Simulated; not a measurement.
Ga(S2COMe)3 (C6H9GaO3S6): single points at one geometry.

```yaml
crystal:
  periodic: [false, false, false]
  atoms:
    - {symbol: Ga, position_ang: [-0.373832, -0.360779, 0.352583]}
    - {symbol: S, position_ang: [-0.403749, -0.018522, 2.749198]}
    - {symbol: C, position_ang: [1.262396, 0.274349, 2.520233]}
    - {symbol: O, position_ang: [1.962203, 0.558998, 3.604968]}
    - {symbol: C, position_ang: [3.365681, 0.803586, 3.488161]}
    - {symbol: S, position_ang: [1.960571, 0.197914, 0.964817]}
    - {symbol: H, position_ang: [3.715530, 1.011777, 4.505837]}
    - {symbol: H, position_ang: [3.873554, -0.081698, 3.076090]}
    - {symbol: H, position_ang: [3.548716, 1.666707, 2.829933]}
    - {symbol: S, position_ang: [-2.768502, -0.349615, -0.001548]}
    - {symbol: C, position_ang: [-2.507764, 1.310097, -0.304747]}
    - {symbol: O, position_ang: [-3.578956, 2.028981, -0.592875]}
    - {symbol: C, position_ang: [-3.435806, 3.429211, -0.842323]}
    - {symbol: S, position_ang: [-0.939128, 1.978506, -0.232584]}
    - {symbol: H, position_ang: [-4.447243, 3.798147, -1.047935]}
    - {symbol: H, position_ang: [-3.010720, 3.931644, 0.039904]}
    - {symbol: H, position_ang: [-2.777340, 3.596837, -1.708377]}
    - {symbol: S, position_ang: [-0.060538, -2.760796, 0.376940]}
    - {symbol: C, position_ang: [0.269785, -2.527185, -1.281573]}
    - {symbol: O, position_ang: [0.559173, -3.611498, -1.980018]}
    - {symbol: C, position_ang: [0.837938, -3.491004, -3.376807]}
    - {symbol: S, position_ang: [0.223009, -0.967840, -1.973683]}
    - {symbol: H, position_ang: [1.044891, -4.509115, -3.726157]}
    - {symbol: H, position_ang: [-0.031162, -3.068505, -3.903690]}
    - {symbol: H, position_ang: [1.711284, -2.840207, -3.536376]}
basis:
  gaussian: {orbitals: def2-TZVP, fitting: {mean_field: def2-universal-jkfit}, initial_orbitals: start.molden}
hamiltonian: {xc: r2scan, dispersion: d4}
scf: {omitted_lower_state_checks: [starts]}
output: {orbitals: {seedname: orbitals}}
```

The file start.molden holds the orbitals of an earlier run on this structure, at another level or in another basis.

```sh
$ dft run in.yaml --threads 2 --pin off --events-out ev --progress --plain --max-ram 20480MiB --backend cuda --devices 0, --max-vram 18GiB
```

Output, abridged:

```
Functional definition: r2SCAN
  name "r2SCAN"
  cite "Furness, Kaplan, Ning, Perdew & Sun, J. Phys. Chem. Lett. 11, 8208 (2020) doi:10.1021/acs.jpclett.0c02405"
  cite "Furness, Kaplan, Ning, Perdew & Sun, J. Phys. Chem. Lett. 11, 9248 (2020) doi:10.1021/acs.jpclett.0c03077"
  parent r2scan
  parameter k0 = 0.174
  parameter k1 = 0.065
  parameter a1 = 4.9479
  exchange = r2scan_x(k0 = k0, k1 = k1, a1 = a1)
  correlation = r2scan_c
these checks for a lower state are left out or cut short: starts
1877 factors; integrals over basis functions are off by at most 8.7e-1 eV
mean field evaluation 1: about -129899.1377 eV, gradient 1.5e1 eV
mean field evaluation 2: about -129899.2936 eV, gradient 2.5e-1 eV
mean field evaluation 4: about -129899.2855 eV, gradient 6.3e-4 eV
mean field -129899.28553147 eV, -4773.7106943835 hartree, gradient 1.5e-5 eV, S^2 0.000000; 0 other end points of the search recorded, 0 dependent functions left out
reference -129899.28555198 eV, -4773.7106951371 hartree; 98, 98 occupied and 505, 505 virtual orbitals, 1877 factors
Total energy: -129899.63836100 eV, -4773.7236606295 hartree
Checks for a lower state left out: starts
```

Run time 5.5 s (2 threads of AMD EPYC 7R13 on a shared host and a share (18 GiB) of an NVIDIA H100 80GB HBM3).

First input, but with `gaussian: {orbitals: def2-SVP, initial_orbitals: start.molden}`, `correlation: {method: ccsd_t}` and without the key `hamiltonian` (abridged; 36 s):

```
Functional definition: HF
mean field -129639.97611471 eV, -4764.1812490836 hartree, gradient 1.7e-6 eV, S^2 0.000000
48 core orbitals not correlated: weight in the atoms' cores, before any rotation towards them, 1.000 or more for the frozen orbitals, at most 0.000 for the correlated occupied ones
second order -64.25062018 eV of doubles, -0.00000000 eV of singles
cycle   1  -64.25593314 eV  change   -5.3e-3 eV  update   2.4e-1
cycle   2  -66.29699903 eV  change    -2.0e0 eV  update   7.3e-2
cycle   3  -66.79068160 eV  change   -4.9e-1 eV  update   4.1e-2
cycle   4  -66.75432761 eV  change    3.6e-2 eV  update   1.2e-2
cycle   5  -66.74101363 eV  change    1.3e-2 eV  update   5.5e-3
cycle   6  -66.74134400 eV  change   -3.3e-4 eV  update   1.8e-3
cycle   7  -66.73984791 eV  change    1.5e-3 eV  update   7.7e-4
cycle   8  -66.73937506 eV  change    4.7e-4 eV  update   3.0e-4
cycle   9  -66.73958931 eV  change   -2.1e-4 eV  update   1.6e-4
cycle  10  -66.73974347 eV  change   -1.5e-4 eV  update   5.6e-5
cycle  11  -66.73967155 eV  change    7.2e-5 eV  update   2.2e-5
perturbative correction -2.71847309 eV, -0.0999020435 hartree
Total energy: -129709.43425935 eV, -4766.7337888189 hartree
Checks for a lower state left out: starts
```

As the first input, with `hamiltonian: {xc: {name: B3LYP}, dispersion: d4}`, `output: {forces: true, orbitals: {seedname: orbitals}}` (abridged; 8 s):

```
Functional definition: B3LYP
mean field -129913.51141969 eV, -4774.2334861329 hartree, gradient 1.2e-5 eV, S^2 0.000000
Total energy: -129915.64806754 eV, -4774.3120064931 hartree
Atom 0 force    -0.004320    -0.003722     0.003430 eV/Å
Atom 1 force     0.276062     0.047153    -0.004559 eV/Å
Atom 2 force    -0.010641    -0.009352    -0.065316 eV/Å
Atom 3 force    -0.167805    -0.037533    -0.013143 eV/Å
Atom 4 force     0.483570     0.085097    -0.060384 eV/Å
Atom 5 force    -0.127493     0.011461     0.246666 eV/Å
Atom 6 force    -0.122392    -0.064809    -0.304354 eV/Å
Atom 7 force    -0.153352     0.277652     0.148030 eV/Å
Atom 8 force    -0.052071    -0.264211     0.225107 eV/Å
Atom 9 force     0.010867     0.275049    -0.049179 eV/Å
Atom 10 force     0.066070    -0.012631     0.008855 eV/Å
Atom 11 force     0.010212    -0.167840     0.038606 eV/Å
Atom 12 force     0.069591     0.481783    -0.087520 eV/Å
Atom 13 force    -0.248696    -0.122575    -0.012235 eV/Å
Atom 14 force     0.302159    -0.128544     0.063355 eV/Å
Atom 15 force    -0.152134    -0.151589    -0.276890 eV/Å
Atom 16 force    -0.224582    -0.047384     0.264917 eV/Å
Atom 17 force     0.053237     0.005628    -0.274791 eV/Å
Atom 18 force    -0.009223     0.065969     0.011403 eV/Å
Atom 19 force    -0.040868     0.013417     0.166789 eV/Å
Atom 20 force     0.096332     0.062164    -0.481060 eV/Å
Atom 21 force     0.006301    -0.246790     0.125903 eV/Å
Atom 22 force    -0.065227     0.304850     0.122134 eV/Å
Atom 23 force     0.272121    -0.150798     0.159430 eV/Å
Atom 24 force    -0.267718    -0.222441     0.044806 eV/Å
Dipole moment:     0.445832     0.431745    -0.429915 e Å
Checks for a lower state left out: starts
```

The first input with `gaussian: {orbitals: def2-TZVP, initial_orbitals: start.molden}`, `hamiltonian: {xc: pbe}`, `correlation: {method: rpa}` and without the key `output` (abridged; 7.5 s):

```
Functional definition: PBE
mean field -129860.34363118 eV, -4772.2796059435 hartree, gradient 2.1e-6 eV, S^2 0.000000
48 core orbitals not correlated: weight in the atoms' cores, before any rotation towards them, 1.000 or more for the frozen orbitals, at most 0.000 for the correlated occupied ones
Total energy: -129803.48891391 eV, -4770.1902336212 hartree
Checks for a lower state left out: starts
```

The first input with `hamiltonian: {xc: {name: revPBE}, dispersion: d4}` (abridged; 4.7 s):

```
Functional definition: revPBE
mean field -129890.61805368 eV, -4773.3921704496 hartree, gradient 1.6e-5 eV, S^2 0.000000
Total energy: -129893.95271983 eV, -4773.5147171704 hartree
Checks for a lower state left out: starts
```

Geometry: r2SCAN-D4/def2-SVP.

B3LYP takes the VWN-RPA correlation. Correlated methods freeze 48 core orbitals; core or outer-core shells of Ga are correlated, in sets that lack core-valence functions. Single mean-field runs in def2-TZVP are fitted with def2-universal-jkfit.
